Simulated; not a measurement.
Values are calculated unless marked as measured or tabulated.
Hs8+, configuration [Rn] 5f14. Level of theory: scalar-relativistic Kohn-Sham, LDA (Slater exchange, VWN5 correlation), spin-polarised, spherical densities, finite nucleus; Fermi nuclear charge, rms radius 5.97 fm (estimated from 0.836 A^(1/3) + 0.57 fm) (a radial shooting solver on a logarithmic mesh with Libxc functionals).

Normalised radial functions P(r) = r R(r), r in bohr:

```
   r/bohr * 5f (the largest magnitude, 1.25, reaches the edge; | marks zero)
 0.001463                             *
  0.00169                             *
 0.001952                             *
 0.002254                             *
 0.002582                             *
 0.002982                             *
 0.003444                             *
 0.003977                             *
 0.004593                             *
 0.005305                             *
 0.006127                             *
 0.007075                             *
 0.008106                             *
 0.009362                             *
  0.01081                             *
  0.01249                             *
  0.01442                             *
  0.01665                             *
  0.01923                             *
  0.02221                             *
  0.02545                             *
  0.02939                             *
  0.03394                             |*
   0.0392                             |*
  0.04527                             |*
  0.05228                             | *
  0.06038                             |  *
  0.06973                             |   *
  0.07989                             |     *
  0.09226                             |       *
   0.1066                             |         *
   0.1231                             |           *
   0.1421                             |             *
   0.1641                             |              *
   0.1895                             |              *
   0.2189                             |            *
   0.2508                             |         *
   0.2896                             |    *
   0.3345                           * |
   0.3863                   *         |
   0.4461            *                |
   0.5152      *                      |
    0.595   *                         |
   0.6872  *                          |
   0.7873   *                         |
   0.9093       *                     |
     1.05           *                 |
    1.213                *            |
    1.401                    *        |
    1.617                       *     |
    1.868                          *  |
    2.157                           * |
    2.472                            *|
    2.854                             *
    3.297                             *
    3.807                             *
```

5f: eigenvalue -148.29 eV, 1 radial node at r = 0.320 bohr, <r> = 0.788 bohr, 90 % of the charge inside 1.20 bohr.

The calculation behind this took 0.35 s of wall time on one thread (processor not recorded).
